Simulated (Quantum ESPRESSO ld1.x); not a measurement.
Values are calculated unless marked as measured or tabulated.
Fr XL, 48 electrons, occupied as [Kr] 4d10 4f2. Code: ld1.x of Quantum ESPRESSO 7.5. Model: non-relativistic Kohn-Sham, LDA (Slater exchange, VWN5 correlation), spin-unpolarised, spherical densities, point nucleus; relativity is left out, which matters for an element this heavy.

Normalised radial functions P(r) = r R(r), r in bohr:

r,3s,3d,4f
0.001931,0.4219,0.0002,0.0000
0.002177,0.4650,0.0003,0.0000
0.002454,0.5111,0.0005,0.0000
0.002767,0.5597,0.0007,0.0000
0.00312,0.6104,0.0010,0.0000
0.003518,0.6627,0.0014,0.0000
0.003966,0.7157,0.0020,0.0000
0.004472,0.7680,0.0028,0.0000
0.005042,0.8182,0.0040,0.0000
0.005731,0.8671,0.0057,0.0000
0.006461,0.9060,0.0081,0.0001
0.007285,0.9350,0.0113,0.0001
0.008214,0.9506,0.0157,0.0001
0.009261,0.9488,0.0219,0.0002
0.01044,0.9250,0.0304,0.0003
0.01177,0.8747,0.0419,0.0005
0.01327,0.7930,0.0576,0.0008
0.01497,0.6758,0.0787,0.0013
0.01688,0.5198,0.1070,0.0020
0.01903,0.3237,0.1444,0.0030
0.02145,0.0887,0.1936,0.0047
0.02419,-0.1803,0.2573,0.0071
0.02749,-0.4939,0.3450,0.0111
0.031,-0.7968,0.4495,0.0168
0.03495,-1.0865,0.5788,0.0251
0.0394,-1.3360,0.7360,0.0372
0.04443,-1.5141,0.9225,0.0545
0.05009,-1.5882,1.1382,0.0790
0.05648,-1.5283,1.3797,0.1132
0.06368,-1.3128,1.6401,0.1600
0.0718,-0.9345,1.9078,0.2227
0.08095,-0.4064,2.1665,0.3050
0.09127,0.2350,2.3956,0.4104
0.1029,0.9301,2.5719,0.5414
0.116,1.6017,2.6725,0.6991
0.1319,2.1988,2.6752,0.8946
0.1487,2.5698,2.5688,1.0977
0.1676,2.7111,2.3590,1.3092
0.189,2.6158,2.0618,1.5137
0.2131,2.3188,1.7057,1.6914
0.2403,1.8885,1.3277,1.8206
0.2709,1.4089,0.9658,1.8809
0.3055,0.9580,0.6516,1.8576
0.3444,0.5896,0.4044,1.7459
0.3883,0.3256,0.2286,1.5539
0.4378,0.1597,0.1165,1.3018
0.4937,0.0687,0.0529,1.0193
0.5611,0.0238,0.0197,0.7218
0.6326,0.0075,0.0067,0.4774
0.7133,0.0019,0.0019,0.2860
0.8042,0.0004,0.0005,0.1531
0.9067,0.0001,0.0001,0.0722
1.022,0.0000,0.0000,0.0295
1.153,0.0000,0.0000,0.0102

3s: eigenvalue -5322.7 eV, 2 radial nodes at r = 0.0224, 0.0875 bohr, <r> = 0.181 bohr, 90 % of the charge inside 0.263 bohr. 3d: eigenvalue -4605.0 eV, 0 radial nodes, <r> = 0.149 bohr, 90 % of the charge inside 0.230 bohr. 4f: eigenvalue -1700.4 eV, 0 radial nodes, <r> = 0.327 bohr, 90 % of the charge inside 0.488 bohr.

Time and hardware: the run behind this took 0.91 s (wall time) on one thread (processor not recorded).
